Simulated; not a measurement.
Results of a calculation; reference values are marked as such.
Og, 118 electrons, occupied as [Rn] 5f14 6d10 7s2 7p6 (a chosen configuration; the ground configuration is not known). Level of theory: Dirac Kohn-Sham, HCTH/407, spin-unpolarised, spherical densities, point nucleus (a radial shooting solver on a logarithmic mesh with Libxc functionals).

Normalised radial functions P(r) = r R(r) (large component), r in bohr:

r,7s1/2,7p3/2
0.001307,0.0930,0.0022
0.0018,0.0986,0.0038
0.002458,0.0996,0.0063
0.003386,0.0931,0.0106
0.004662,0.0753,0.0175
0.006421,0.0428,0.0278
0.008842,-0.0056,0.0424
0.01218,-0.0648,0.0603
0.01677,-0.1180,0.0775
0.02309,-0.1346,0.0842
0.0318,-0.0804,0.0650
0.0438,0.0474,0.0082
0.06031,0.1722,-0.0714
0.0824,0.1511,-0.1124
0.1135,-0.0700,-0.0442
0.1563,-0.2526,0.1040
0.2152,-0.0559,0.1370
0.2963,0.3116,-0.0580
0.4081,0.1701,-0.2109
0.562,-0.3842,-0.0079
0.774,-0.3812,0.2945
1.066,0.3413,0.2056
1.468,0.8833,-0.2411
2.005,0.7754,-0.5995
2.762,0.3766,-0.6430
3.803,0.1039,-0.4439
5.237,0.0152,-0.2208
7.212,0.0010,-0.0740
9.932,0.0000,-0.0129

7s1/2: eigenvalue -28.188 eV, 6 radial nodes at r = 0.00856, 0.0394, 0.104, 0.225, 0.451, 0.932 bohr, <r> = 1.78 bohr, 90 % of the charge inside 2.54 bohr. 7p3/2: eigenvalue -5.550 eV, 5 radial nodes at r = 0.0453, 0.125, 0.275, 0.566, 1.25 bohr, <r> = 2.98 bohr, 90 % of the charge inside 4.48 bohr.

Time and hardware: the run behind this took 0.2 s of wall time on one thread (processor not recorded).
